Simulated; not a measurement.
Reactions of `[SiH3][SiH]1CS1`.

Calculated with an electronic-structure code (gas phase, PBE0-D4/def2-TZVP geometries, no zero-point term in ΔE). CBS: MP2 limit from def2 TZ/QZ plus the TZ coupled-cluster correction, frozen cores. This one scheme is used for every species. Each species was taken in one conformer, which may not be the lowest.

Q: Order these by ΔE at CCSD(T)/CBS, lowest first. (Estimate.)
A. `[SiH3][SiH]1CS1` + HCl → `Cl[SiH]1CS1` + SiH₄
B. `[SiH3][SiH]1CS1` + H₂ → `C1[SiH2]S1` + SiH₄
C. `[SiH3][SiH]1CS1` → `C1[SiH2]S1` + `[SiH2]`
D. `[SiH3][SiH]1CS1` + `O=CO` → `O=CO[SiH3]` + `C1[SiH2]S1`
E. `[SiH3][SiH]1CS1` + H–F → `F[SiH]1CS1` + SiH₄
F. `[SiH3][SiH]1CS1` + NH₃ → `N[SiH]1CS1` + SiH₄
G. `[SiH3][SiH]1CS1` + `OBOCF` → `OB([SiH3])OCF` + `C1[SiH2]S1`
H. `[SiH3][SiH]1CS1` + `N=C(F)F` → `FC(F)=N[SiH3]` + `C1[SiH2]S1`

A: E (-29.1 kcal/mol), A (-21.0 kcal/mol), D (-16.8 kcal/mol), F (-12.4 kcal/mol), H (-9.6 kcal/mol), B (-2.7 kcal/mol), G (+9.6 kcal/mol), C (+58.5 kcal/mol).

Largest T1 diagnostic: 0.016, for `O=CO`.

Wall times of runs on species here: PBE0-D4/def2-TZVP vibrational analysis (16 runs), 0.15 s to 2.7 min each. They ran on 2 threads of various AMD EPYC, Arm Neoverse and Intel Xeon processors (where recorded). Some shared hosts; development build.
